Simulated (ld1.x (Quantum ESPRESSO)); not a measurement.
**What the settings do to the TM potential of radon**

Base potential:

Rn, norm-conserving Troullier–Martins (Kleinman–Bylander form), made with ld1.x (Quantum ESPRESSO) 7.5 (PBE, scalar-relativistic). Core [Xe] 4f14 5d10, reference 6s2 6p6. Waves: 6s (bound): rc 1.75 bohr; 6p (bound): rc 2.00 bohr; 6d channel at 0.45 Ry: rc 2.15 bohr. Local part: all-electron potential smoothed inside 1.45 bohr (lloc = -1). Core correction: a·sin(br)/r model core, default radius (core density twice the valence density).

Cutoffs, loose and tight: the cutoffs (Ry, on a coarse ladder) from which the occupation-weighted sum of valence levels, in a spherical-Bessel basis at the reference potential, stays within 10 and 1 mRy of its value at 400 Ry. They do not see the model core or the augmentation charge, which bear on the density cutoff. Test errors are all-electron minus pseudo excitation energies from the reference, over the configurations 6s2 6p5; 6s2 6p4; 6s2 6p3; 6s2 6p2; 6s2 6p5.5; 6s1 6p6. A dash means not determined; rows that change the core or the reference have their own tests. The largest error is taken over the tests solved by every variant that gives reliable tests at all: 6s1 6p6; 6s2 6p3; 6s2 6p4; 6s2 6p5; 6s2 6p5.5.

A true bound ghost makes a file unfit for plane-wave use even where its test errors are small: the radial tests pick states by their node count and pass the ghost by. Where a test does run into it, the solver fails or the error is huge.

The default core radius of the base comes out at 1.47 bohr.

```csv
change,outcome,"cutoff, loose","cutoff, tight",bound ghosts,largest test error (meV)
base,generated,35 Ry,60 Ry,"s, p",-124
core correction a·sin(br)/r model core inside 0.70 bohr,generated,35 Ry,60 Ry,"s, p",-123
core correction a·sin(br)/r model core inside 0.92 bohr,generated,35 Ry,60 Ry,"s, p",-123
core correction a·sin(br)/r model core inside 1.10 bohr,generated,35 Ry,60 Ry,"s, p",-123
core correction a·sin(br)/r model core inside 1.32 bohr,generated,35 Ry,60 Ry,"s, p",-123
core correction a·sin(br)/r model core inside 1.48 bohr,generated,35 Ry,60 Ry,"s, p",-124
core correction a·sin(br)/r model core inside 1.70 bohr,generated,35 Ry,60 Ry,"s, p",-132
core correction a·sin(br)/r model core inside 1.88 bohr,generated,35 Ry,60 Ry,"s, p",-147
core correction a·sin(br)/r model core inside 2.06 bohr,generated,35 Ry,60 Ry,"s, p",-160
```

**Question.** What comes out with this change to the base: core correction none?

**Answer.** outcome: generated; cutoff, loose: 35 Ry; cutoff, tight: 60 Ry; bound ghosts: s, p; largest test error (meV): -100.

Run times: 10 timed runs behind this took 1.5 to 2.2 s of wall time each (median 1.5 s), on one thread (processor not recorded).
